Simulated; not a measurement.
Es49+, 50 electrons, occupied as [Kr] 4d10 4f4. All-electron calculation, Dirac Kohn-Sham, exchange-only PBE, spin-unpolarised, spherical densities, finite nucleus; open shells fill j = l - 1/2 first; Fermi nuclear charge, rms radius 5.85 fm (estimated from 0.836 A^(1/3) + 0.57 fm). Program: a radial shooting solver on a logarithmic mesh with Libxc functionals.

Normalised radial functions P(r) = r R(r) (large component), r in bohr:

| r | 3d5/2 | 4s1/2 | 4f7/2 |
|---|---|---|---|
| 0.0005785 | 0.0000 | 0.2802 | 0.0000 |
| 0.0008425 | 0.0000 | 0.3527 | 0.0000 |
| 0.001237 | 0.0001 | 0.4378 | 0.0000 |
| 0.001802 | 0.0004 | 0.5267 | 0.0000 |
| 0.002645 | 0.0013 | 0.6102 | 0.0000 |
| 0.003852 | 0.0037 | 0.6599 | 0.0000 |
| 0.005656 | 0.0107 | 0.6349 | 0.0001 |
| 0.008237 | 0.0295 | 0.4792 | 0.0003 |
| 0.01209 | 0.0800 | 0.1330 | 0.0012 |
| 0.01761 | 0.2014 | -0.3743 | 0.0048 |
| 0.02586 | 0.4783 | -0.8708 | 0.0180 |
| 0.03766 | 1.0013 | -0.9152 | 0.0609 |
| 0.05529 | 1.8213 | -0.1069 | 0.1898 |
| 0.08053 | 2.6408 | 1.1138 | 0.4986 |
| 0.1173 | 2.8498 | 1.2044 | 1.0746 |
| 0.1722 | 2.0142 | -0.7010 | 1.7867 |
| 0.2508 | 0.8040 | -2.2691 | 2.0452 |
| 0.3682 | 0.1371 | -1.5153 | 1.4122 |
| 0.5363 | 0.0076 | -0.3316 | 0.4875 |
| 0.7873 | 0.0001 | -0.0168 | 0.0572 |
| 1.147 | 0.0000 | -0.0001 | 0.0015 |

3d5/2: eigenvalue -6534.7 eV, 0 radial nodes, <r> = 0.127 bohr, 90 % of the charge inside 0.196 bohr. 4s1/2: eigenvalue -3870.1 eV, 3 radial nodes at r = 0.0135, 0.0572, 0.153 bohr, <r> = 0.272 bohr, 90 % of the charge inside 0.387 bohr. 4f7/2 (empty): eigenvalue -2564.2 eV, 0 radial nodes, <r> = 0.273 bohr, 90 % of the charge inside 0.407 bohr.

Cost: the calculation behind this took 0.12 s (wall time) on one thread (processor not recorded).
